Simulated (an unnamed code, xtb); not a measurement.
One start, two levels: C6H6Si, drawn as C1=CC=CC=[SiH]C=1.

```xyz
13

Si    -1.1951    -0.7038     1.2007
C      0.4254    -1.5182     1.1946
C      1.1709    -0.9448     0.3225
C      1.6522    -0.1835    -0.5993
C      0.7977     0.8767    -1.1744
C     -0.4877     1.1859    -0.8609
C     -1.4387     0.5851     0.1318
H     -2.2651    -1.1485     2.1054
H      0.7388    -2.3492     1.8112
H      2.6680    -0.3216    -0.9445
H      1.2680     1.4771    -1.9437
H     -0.9122     2.0109    -1.4202
H     -2.4221     1.0339     0.1771
```
Charge 0, spin multiplicity 1.

With GFN2-xTB as run in xtb the first stationary point (minimum) lies 45.9 kcal/mol below the start; the intended bonds are there; point group C1.

What does PBE0/def2-TZVP, restricted in the unnamed code give from the same start?

A different structure: the first stationary point (minimum) lies 59.9 kcal/mol below the start; it rearranges (formed Si1–C3), SMILES C1=CC2=C[Si@H]2C=C1; point group C1.
Bonds (Å): Si1–C2 1.817, Si1–C3 1.860, Si1–C7 1.824, Si1–H8 1.481, C2–C3 1.322, C2–H9 1.085, C3–C4 1.410, C4–C5 1.363, C4–H10 1.086, C5–C6 1.440, C5–H11 1.085, C6–C7 1.368, C6–H12 1.089, C7–H13 1.087; angles (°): C2–Si1–C3 42.1, C2–Si1–C7 117.1, C2–Si1–H8 123.4, C3–Si1–C7 97.8, C3–Si1–H8 129.2, C7–Si1–H8 119.3, Si1–C2–C3 70.7, Si1–C2–H9 147.7, C3–C2–H9 132.8, Si1–C3–C2 67.2, Si1–C3–C4 127.1, C2–C3–C4 150.1, C3–C4–C5 115.3, C3–C4–H10 123.4 (the first ones only). The run left the plane of its flat start without a push: numerical noise or an electronic solution of lower symmetry broke it. Bonds are judged by distance (1.2 times the sum of covalent radii, 1.32 for bridging hydrogen, 1.5 where pieces are held stiffly; atoms across a flat four-ring of two O, N, S or halogen bridges, and doubly bridged s-block atoms, are not joined).
